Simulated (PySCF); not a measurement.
These are ωB97X-D3(BJ)/def2-TZVP // B3LYP-D3(BJ)/def2-SVP run with PySCF values and carry that method's errors. Isolated molecules, 0 K electronic values unless said otherwise. One relaxed conformer stands for a flexible species; it need not be the lowest. Delta-SCF ions had no search for a lower state. 

Reference species: [In(CH3)3(NH3)] (neutral, multiplicity 1).

```yaml
HOMO–LUMO gap: 10.33 eV
vertical ionisation energy (Delta-SCF): 8.52 eV
```

Changed species: [In(CH3)3(CH3OH)] (adduct with CH3OH; the reference has adduct with NH3).

Q: Predict the effect on the HOMO–LUMO gap and vertical ionisation energy (Delta-SCF).

A: the HOMO–LUMO gap goes up by 0.28 eV, to 10.61 eV; the vertical ionisation energy (Delta-SCF) rises by 0.08 eV, to 8.60 eV.
